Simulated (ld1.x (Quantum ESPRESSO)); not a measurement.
**Plane-wave convergence, TM potential for Ac (Z = 89)**

* Element: actinium (Ac)
* Generator: ld1.x (Quantum ESPRESSO) 7.5
* Type: norm-conserving Troullier–Martins (Kleinman–Bylander form)
* Functional: PBE
* Relativity: scalar-relativistic
* Frozen core: [Rn]
* Valence charge: 3
* Reference configuration: 6d2 7s1 7p0
* Partial waves: 7s (bound): rc 2.80 bohr; 7p (bound, empty): rc 4.10 bohr; 6d (bound): rc 4.15 bohr; 5f channel at 0.2 Ry: rc 3.40 bohr
* Local potential: all-electron potential smoothed inside 4.10 bohr (lloc = -2)
* Core correction: a·sin(br)/r model core inside 2.80 bohr

The pseudo-atom Hamiltonian at the reference potential is diagonalised in spherical Bessel functions j_l(qr) that vanish at 20 bohr, with q² up to the cutoff. All-electron valence levels (Ry): 7s -0.2676, 7p -0.0779, 6d -0.1354.

Q: How do the lowest levels (Ry) of each channel move with the cutoff, and are there ghosts?

A:

| cutoff (Ry) | s #1 | p #1 | d #1 | f #1 | Σ f·Δε (mRy) |
| --- | --- | --- | --- | --- | --- |
| 8 | -0.2630 | -0.0777 | -0.1349 | 0.0840 | 5.7 |
| 10 | -0.2663 | -0.0777 | -0.1354 | 0.0840 | 1.4 |
| 12 | -0.2666 | -0.0778 | -0.1354 | 0.0840 | 1.1 |
| 15 | -0.2667 | -0.0778 | -0.1354 | 0.0840 | 1.0 |
| 18 | -0.2668 | -0.0778 | -0.1354 | 0.0840 | 0.8 |
| 21 | -0.2669 | -0.0778 | -0.1354 | 0.0840 | 0.8 |
| 400 | -0.2677 | -0.0778 | -0.1354 | 0.0840 | 0.0 |

Result: no extra level below or beside the all-electron valence levels (s, p, d, f tested); 10 mRy is reached at 8 Ry and 1 mRy at 15 Ry.

Timing: the calculation behind this took 2.3 s of wall time on one thread (processor not recorded).
